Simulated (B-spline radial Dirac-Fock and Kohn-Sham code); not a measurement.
## Magnetic form factor of the 4d shell of Th⁴⁹⁺

System: thorium as Th⁴⁹⁺, configuration [Kr] 4d5.

Level of theory: Dirac-Fock orbitals of the configuration average with a finite nucleus; a radial atomic solver. ⟨j_K⟩ is the integral of the 4d radial density with the spherical Bessel function j_K(4πsr), s = sin θ/λ.

```
s (Å⁻¹)    ⟨j0⟩    ⟨j2⟩    ⟨j4⟩
      0  1.0000  0.0000  0.0000
   0.06  0.9969  0.0012  0.0000
   0.08  0.9945  0.0022  0.0000
   0.09  0.9930  0.0028  0.0000
   0.12  0.9876  0.0049  0.0000
   0.15  0.9807  0.0077  0.0000
   0.19  0.9693  0.0122  0.0001
   0.23  0.9552  0.0178  0.0001
   0.29  0.9297  0.0278  0.0003
   0.37  0.8877  0.0439  0.0007
   0.46  0.8312  0.0652  0.0017
   0.58  0.7437  0.0969  0.0040
   0.73  0.6220  0.1381  0.0093
   0.92  0.4625  0.1854  0.0204
   1.15  0.2856  0.2243  0.0405
   1.44  0.1180  0.2347  0.0724
```

Radial moments of the shell: ⟨r²⟩ = 0.1171, ⟨r⁴⟩ = 0.02002, ⟨r⁶⟩ = 0.004482 in powers of bohr.

Values without a named source are computed, but for edge energies of neutral atoms, which are taken from tables.
